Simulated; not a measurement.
Reactions of CH$_{4}$BClO$_{2}$ (`COB(O)Cl`).

Gas-phase electronic energies from the program, PBE0-D4/def2-TZVP geometries. CCSD(T)/CBS is the MP2 limit (def2-TZVPP, def2-QZVPP) plus CCSD(T) − MP2 in def2-TZVPP, frozen cores. Small cases extrapolate CCSD(T) itself. Functionals use def2-TZVPP. Elements past krypton have def2 core potentials. For Ge, Mo outer-core shells are correlated without core-valence functions, which leaves a few kJ/mol of doubt a bond. Scalar relativity is left out up to krypton. Each species was taken in one conformer, which may not be the lowest. Close contacts that the SMILES don't draw, and that count in the energies: Cl···Al 2.56 Å in `C[CH]([AlH2])B(O)Cl`.

```json
{"reaction": "`COB(O)Cl` + CH₄ → `COB(C)O` + HCl", "MP2/CBS(def2) (kJ/mol)": "88", "PBE0-D4 (kJ/mol)": "85", "CCSD/CBS(def2) (kJ/mol)": "82", "HF/CBS(def2) (kJ/mol)": "90", "CCSD(T)/CBS(def2) (kJ/mol)": "83"}
{"reaction": "`COB(O)Cl` + `CC(C)[SiH](F)F` → `COB(O)C(C)C` + `F[SiH](F)Cl`", "MP2/CBS(def2) (kJ/mol)": "-14", "PBE0-D4 (kJ/mol)": "-10", "CCSD/CBS(def2) (kJ/mol)": "-14", "HF/CBS(def2) (kJ/mol)": "-12", "CCSD(T)/CBS(def2) (kJ/mol)": "-14"}
{"reaction": "`COB(O)Cl` + `C[O][Mo]([OH])([F])([F])([F])[Cl]` → `COB(Cl)OC` + `[OH][Mo]([OH])([F])([F])([F])[Cl]`", "MP2/CBS(def2) (kJ/mol)": "60", "PBE0-D4 (kJ/mol)": "44", "CCSD/CBS(def2) (kJ/mol)": "46", "HF/CBS(def2) (kJ/mol)": "36", "CCSD(T)/CBS(def2) (kJ/mol)": "49"}
{"reaction": "`COB(O)Cl` + `C[CH2][AlH2]` → `C[CH]([AlH2])B(O)Cl` + CH₃OH", "MP2/CBS(def2) (kJ/mol)": "82", "PBE0-D4 (kJ/mol)": "78", "CCSD/CBS(def2) (kJ/mol)": "92", "HF/CBS(def2) (kJ/mol)": "124", "CCSD(T)/CBS(def2) (kJ/mol)": "86"}
{"reaction": "`COB(O)Cl` + `BS` → `BSB(O)Cl` + CH₃OH", "MP2/CBS(def2) (kJ/mol)": "84", "PBE0-D4 (kJ/mol)": "86", "CCSD/CBS(def2) (kJ/mol)": "92", "HF/CBS(def2) (kJ/mol)": "108", "CCSD(T)/CBS(def2) (kJ/mol)": "89"}
{"reaction": "`COB(O)Cl` + H₂S → `OB(S)Cl` + CH₃OH", "MP2/CBS(def2) (kJ/mol)": "62", "PBE0-D4 (kJ/mol)": "60", "CCSD/CBS(def2) (kJ/mol)": "69", "HF/CBS(def2) (kJ/mol)": "82", "CCSD(T)/CBS(def2) (kJ/mol)": "66"}
{"reaction": "`COB(O)Cl` + `S=CBS` → `OB(Cl)C=S` + `COBS`", "MP2/CBS(def2) (kJ/mol)": "0", "PBE0-D4 (kJ/mol)": "-1", "CCSD/CBS(def2) (kJ/mol)": "-2", "HF/CBS(def2) (kJ/mol)": "-6", "CCSD(T)/CBS(def2) (kJ/mol)": "-1"}
{"reaction": "`COB(O)Cl` + methacrylic acid → methyl methacrylate + `OB(O)Cl`", "MP2/CBS(def2) (kJ/mol)": "-12", "PBE0-D4 (kJ/mol)": "-11", "CCSD/CBS(def2) (kJ/mol)": "-11", "HF/CBS(def2) (kJ/mol)": "-10", "CCSD(T)/CBS(def2) (kJ/mol)": "-12"}
{"reaction": "`COB(O)Cl` + `N[Si]S` → `COB(O)S` + `N[Si]Cl`", "MP2/CBS(def2) (kJ/mol)": "-12", "PBE0-D4 (kJ/mol)": "-10", "CCSD/CBS(def2) (kJ/mol)": "-13", "HF/CBS(def2) (kJ/mol)": "-13", "CCSD(T)/CBS(def2) (kJ/mol)": "-13"}
{"reaction": "`COB(O)Cl` + `[OH][Ge]([OH])([Cl])[Cl]` → `C[O][Ge]([OH])([Cl])[Cl]` + `OB(O)Cl`", "MP2/CBS(def2) (kJ/mol)": "-1", "PBE0-D4 (kJ/mol)": "-1", "CCSD/CBS(def2) (kJ/mol)": "-1", "HF/CBS(def2) (kJ/mol)": "0", "CCSD(T)/CBS(def2) (kJ/mol)": "-1"}
```

Largest T1 diagnostic: 0.025, for `[OH][Mo]([OH])([F])([F])([F])[Cl]`, so its coupled-cluster energy is less sure.

Extrapolated directly: `COB(O)Cl` + `N[Si]S` → `COB(O)S` + `N[Si]Cl`.

Wall-clock times of runs on species here (2 to 18 atoms): PBE0-D4/def2-TZVPP single point (28 runs), 0.2 to 12 s each on 2 to 4 threads, plus one NVIDIA H100 GPU for 7 of the runs; MP2/def2-QZVPP single point (18 runs), 4.3 to 43 s each on 2 to 4 threads, plus one NVIDIA H100 GPU for 7 of the runs; CCSD(T)/def2-TZVPP single point (28 runs), 0.25 s to 6 min each on 2 to 4 threads, plus one NVIDIA H100 GPU for 10 of the runs; CCSD(T)/def2-QZVPP single point (10 runs), 0.95 s to 6.5 min each on 2 to 4 threads, plus one NVIDIA H100 GPU for 3 of the runs; PBE0-D4/def2-TZVP relaxation (28 runs), 0.6 s to 4.3 min each on 2 to 4 threads, plus one NVIDIA H100 GPU for 9 of the runs; PBE0-D4/def2-TZVP vibrational analysis (20 runs), 1.5 s to 4 min each on 2 to 4 threads, plus one NVIDIA H100 GPU for 2 of the runs. They ran on various AMD EPYC, Arm Neoverse and Intel Xeon processors (where recorded). Some hosts and some GPUs were shared, so the times are rough. The program was a development build.
